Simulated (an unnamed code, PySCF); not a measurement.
Dimer: GeH4 (SMILES [GeH4]) (first 5 atoms) with H4OSi (SMILES O[SiH3]); geometry from B3LYP-D3(BJ)/def2-TZVP.
(charge 0, multiplicity 1):
```xyz
11

Ge     0.3934    -0.3922     0.4431
H     -0.9029    -1.1927     0.6254
H      1.3711    -0.7001     1.5841
H      0.0843     1.1101     0.4010
H      1.0438    -0.8014    -0.8926
O     -0.9202     0.4425     3.2962
Si    -0.1468     0.3268     4.7545
H     -1.8222     0.7705     3.2751
H     -0.0362     1.6504     5.4154
H      1.1962    -0.2023     4.4523
H     -0.8612    -0.5915     5.6750
```

Interaction energies are E(AB) − E(A) − E(B) at the monomers' geometry in the complex; basis-set methods are counterpoise corrected. Rows marked so take none.

Correlated levels freeze the cores. Filled d and f shells under p-block atoms count as core. CBS: X⁻³ extrapolation of the correlation energy, Hartree–Fock from the larger set. Rows in 3-21G, 6-31G* carry no dispersion term and start afresh at each structure (6-31G* with six Cartesian d functions); the Pople sets are all-electron and without relativity.

Run with the unnamed code with Gaussian orbitals; PySCF for 3-21G rows, 6-31G* rows, the dispersion terms.

| level | interaction energy (kcal/mol) |
|---|---|
| HF/6-31G* | 0.22 |
| HF/def2-QZVPPD | 0.23 |
| B3LYP/3-21G (no counterpoise) | -5.36 |
| CAM-B3LYP/def2-TZVPPD | -0.53 |
| CAM-B3LYP-D3(BJ)/def2-TZVPPD | -1.82 |
| B2PLYP/def2-TZVPPD | -0.55 |
| MP2/def2-SVPD | -1.26 |
| SCS-MP2/def2-SVPD | … |
| MP2/CBS(def2-TZVPPD, def2-QZVPPD) + ΔCCSD(T)/def2-SVPD | … |

Problem. What belongs in the gaps?

Solution. 
- SCS-MP2/def2-SVPD, interaction energy (kcal/mol): -0.90
- MP2/CBS(def2-TZVPPD, def2-QZVPPD) + ΔCCSD(T)/def2-SVPD, interaction energy (kcal/mol): -1.70
